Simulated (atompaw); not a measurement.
**Before and after: PAW (atompaw) potential for curium**

atompaw 4.2.0.5 input, output lines left out:

```
Cm 96
GGA-PBE scalarrelativistic loggrid 2001 logderivrange -3 5 201
7 7 6 5 0 0
7 0 1.5
7 1 0
6 2 1
5 3 7
0 0 0
c
c
c
c
c
c
v
c
c
c
c
c
v
c
c
c
v
c
v
3
3.00 2.40 2.25 2.50
y
0.45
n
y
1.3
n
y
-0.05
n
y
0.25
n
custom polynom2 7 10 vanderbiltortho sinc
4 0 vpsmatchnc
3.00
3.00
3.00
3.00
3.00
3.00
1.80
1.80
```

Change: all radii scaled by about 1.14 (s 3.42, p 3.42, d 3.42, f 2.06 bohr); local potential vpsmatchnc scheme with l = 4 at 0 Ry, radius 2.56 bohr; augmentation sinc compensation charge, radius 2.74 bohr; PAW radius 3.42 bohr; waves and projectors: custom polynom2 7 10 vanderbiltortho; core correction smooth core density matched at 2.86 bohr.

Cutoffs: the cutoffs (Ry, on a coarse ladder) from which the occupation-weighted sum of valence levels, in a spherical-Bessel basis at the reference potential, stays within 10 and 1 mRy of its value at 400 Ry; they do not see the model core or the augmentation charge, which bear on the density cutoff.

Question: What does the change do?

Answer: The potential gets softer (140 Ry and 300 Ry → 25 Ry and 110 Ry); both files keep a bound ghost (p, s). A larger radius leaves more room for a smooth pseudo-wave, so fewer plane waves are needed.

```tsv
quantity	base	changed
cutoff, loose	140 Ry	25 Ry
cutoff, tight	300 Ry	110 Ry
loose cutoff by channel (10 mRy a level)	s 6 Ry, d 10 Ry, f 25 Ry	s 6 Ry, d 8 Ry, f 21 Ry
bound ghosts	s, p	s, p
lowest overlap eigenvalue by channel	s 0.04, p 0.67, d 0.89, f 0.93	s 0.22, p 0.70, d 0.89, f 0.95
```

 A true bound ghost makes a file unfit for plane-wave use even where its test errors are small: the radial tests pick states by their node count and pass the ghost by. The cutoffs see the waves, projectors and local potential, not the compensation charge or the core.

Run times: of two timed runs behind this, the shorter needed 15 s of wall time and the longer 17 s, on one thread (processor not recorded).
